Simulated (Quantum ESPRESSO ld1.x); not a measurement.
Results of a calculation; reference values are marked as such.
All-electron atom: Ac67+ in [Ne] 3s1.5 3p6 3d4 4s0.5 (fractional occupations, a model configuration). Code: ld1.x of Quantum ESPRESSO 7.5. Model: Dirac Kohn-Sham, HCTH/120, spin-unpolarised, spherical densities, point nucleus; open shells fill j = l - 1/2 first.

Radial electron density D(r) = 4 pi r^2 rho(r):

```
   r/bohr * D(r) (the largest magnitude, 160, reaches the edge; | marks zero)
 0.002044 |               *
 0.002578 |                    *
 0.003252 |                          *
 0.004101 |                               *
 0.005171 |                                     *
 0.006574 |                                          *
 0.008291 |                                             *
  0.01046 |                                             *
  0.01319 |                                           *
  0.01663 |                                        *
  0.02114 |                                        *
  0.02666 |                                            *
  0.03362 |                                                  *
   0.0424 |                                                      *
   0.0539 |                                                 *
  0.06797 |                                      *
  0.08572 |                              *
   0.1081 |                               *
   0.1363 |                                *
   0.1733 |                      *
   0.2186 |         *
   0.2756 |  *
   0.3476 |*
   0.4384 *
   0.5573 *
   0.7028 *
```

D(r) has 3 maxima, at r = 0.00935, 0.0424, 0.124 bohr, and minima at 0.0194, 0.0914 bohr, inside which lie 2.09, 11.17 electrons.

The run behind this took 0.95 s on one thread (processor not recorded).
